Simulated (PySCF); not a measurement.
## Magnetisability: SMILES FC(F)(F)C(F)(F)[SiH2][GeH3], C2H5F5GeSi

Geometry:
```csv
atom,x (Å),y (Å),z (Å)
F1,-1.244,-0.004,1.824
C2,-1.520,0.504,0.612
F3,-2.785,0.907,0.627
F4,-0.749,1.600,0.485
C5,-1.158,-0.503,-0.470
F6,-2.115,-1.464,-0.516
F7,-1.209,0.146,-1.670
Si8,0.622,-1.217,-0.184
Ge9,1.956,0.692,-0.120
H10,0.764,-2.097,-1.342
H11,0.477,-2.006,1.038
H12,1.596,1.732,-1.126
H13,1.976,1.367,1.212
H14,3.388,0.342,-0.393
```

Computed, not measured: GIAO B97-2/pcSseg-1 magnetisability, rotational g tensor and spin-rotation constants, non-relativistic, gas phase in PySCF. Geometry: GFN2-xTB.

The calculation is non-relativistic, which matters for the atoms heavier than Zn.

(1) How diamagnetic is it, and how anisotropic?

(2) Split it along the inertial axes a, b, c into diamagnetic and paramagnetic parts about the centre of mass, with the quadrupole moment.

(3) And the rotational g tensor?

Results:

(1) Isotropic -1565 × 10⁻³⁰ J/T², or -94.2 × 10⁻⁶ cm³/mol; principal values -1604, -1574, -1516 × 10⁻³⁰ J/T², anisotropy 78 × 10⁻³⁰ J/T² (root of half the summed squared differences of the principal values). The susceptibility is in cgs units.

(2) 
| axis | χ (10⁻⁶ cm³/mol) | diamagnetic (10⁻⁶ cm³/mol) | paramagnetic (10⁻⁶ cm³/mol) | summed x² of all electrons (Å²) | quadrupole Θ (D Å) |
| --- | --- | --- | --- | --- | --- |
| a | -95.8 | -837.1 | 741.3 | 331.1 | -2.20 |
| b | -91.4 | -1710.8 | 1619.4 | 125.2 | +1.57 |
| c | -95.5 | -1935.9 | 1840.4 | 72.1 | +0.63 |

Anisotropies 2χaa − χbb − χcc = -4.7 and 2χbb − χaa − χcc = +8.6 × 10⁻⁶ cm³/mol. Θ is traceless in Buckingham's convention.

(3) 
| axis | rotational constant (GHz) | g | nuclear part | electronic part |
| --- | --- | --- | --- | --- |
| a | 1.5333 | -0.0211 | 0.5128 | -0.5340 |
| b | 0.6468 | -0.0109 | 0.4812 | -0.4921 |
| c | 0.5701 | -0.0084 | 0.4845 | -0.4929 |

Asymmetric top; isotopes 12C, 19F, 74Ge, 1H, 28Si; no vibrational averaging.

Timing: the PySCF run behind this (14 atoms in its input) took 48 s of wall time on one thread of Arm Neoverse V1, with a peak memory of 0.99 GiB. The host was shared with other jobs, which can slow a run.
